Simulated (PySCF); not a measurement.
SMILES CC(C)(C)[NH] (C4H10N), doublet (GFN2-xTB optimised geometry):

```
15

C     -1.392     0.484     0.000
C      0.144     0.484     0.000
C      0.640    -0.996    -0.005
C      0.692     1.150     1.274
N      0.738     1.097    -1.109
H     -1.776    -0.023     0.882
H     -1.760     1.508     0.000
H     -1.776    -0.022    -0.885
H      1.725    -1.015    -0.015
H      0.271    -1.496     0.886
H      0.270    -1.508    -0.889
H      1.776     1.187     1.228
H      0.317     2.168     1.343
H      0.384     0.596     2.157
H      0.112     1.133    -1.910
```

Computed with unrestricted PBE0/def2-TZVP (PySCF).

What are the frontier orbital energies (α orbitals alone; a β orbital can be the lowest empty one) and the dipole moment?

HOMO-2 -9.66 eV, HOMO-1 -7.85 eV, HOMO -7.37 eV, LUMO 0.95 eV, LUMO+1 2.28 eV; dipole moment 1.69 D.

On the same geometry PySCF with unrestricted PBE/def2-TZVP gives HOMO-2 -8.24 eV, HOMO-1 -6.26 eV, HOMO -5.76 eV, LUMO 0.16 eV, LUMO+1 1.45 eV; dipole moment 1.70 D.

Meta-Löwdin charges at PBE0/def2-TZVP: C1 -0.37, C2 0.16, C3 -0.34, C4 -0.35, N5 -0.35, H6 0.12, H7 0.11, H8 0.11, H9 0.12, H10 0.12, H11 0.11, H12 0.12, H13 0.11, H14 0.11, H15 0.21.
